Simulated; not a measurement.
`N=[CH][AlH2]` + `CO[SiH3]` → `CO[SiH2][AlH2]` + `C=N`  (formal exchange of groups at the Al–C bond)

Gas-phase electronic energies from the program, PBE0-D4/def2-TZVP geometries. CBS: MP2 limit from def2 TZ/QZ plus the TZ coupled-cluster correction, frozen cores. This one scheme is used for every species. DFT in def2-TZVPP. B3LYP here is the variant with VWN-RPA as its local correlation; programs differ in this. One conformer a species, not always the lowest.

CCSD(T)/CBS gives -4.9 kJ/mol.

Problem. Another level gave -5.7 kJ/mol. Which?
A. SCS-MP2/def2-TZVPP
B. LC-ωPBE/def2-TZVPP
C. revPBE-D4/def2-TZVPP
D. B3LYP-D4/def2-TZVPP

Solution. D. B3LYP-D4 -5.7, revPBE-D4 -15.9, SCS-MP2/def2-TZVPP 2.2, LC-ωPBE -10.5 kJ/mol.

Largest T1 diagnostic among the species: 0.012.

Leaving LDA and LC-ωPBE aside and taking each functional with its dispersion term where it has one, the values, not all of them listed here, spread over 18.3 kJ/mol, from PBE-D4 to ωB97M-V. At CCSD(T), def2-SVP lies +4.5 kJ/mol from the extrapolated value and def2-TZVPP −0.5 kJ/mol.

CCSD(T)/CBS has its own doubt, a few kJ/mol and more with outer-core shells, so smaller differences from it don't rank the levels.

Wall-clock times of runs on species here (5 to 11 atoms): CCSD(T)/def2-SVP single point (4 runs), 0.6 to 4.5 s each; PBE0-D4/def2-TZVP vibrational analysis (4 runs), 11 s to 3.5 min each. They ran on 2 threads of Arm Neoverse V1 or Arm Neoverse V2 (where recorded). Some hosts were shared, so the times are rough. The program was a development build.
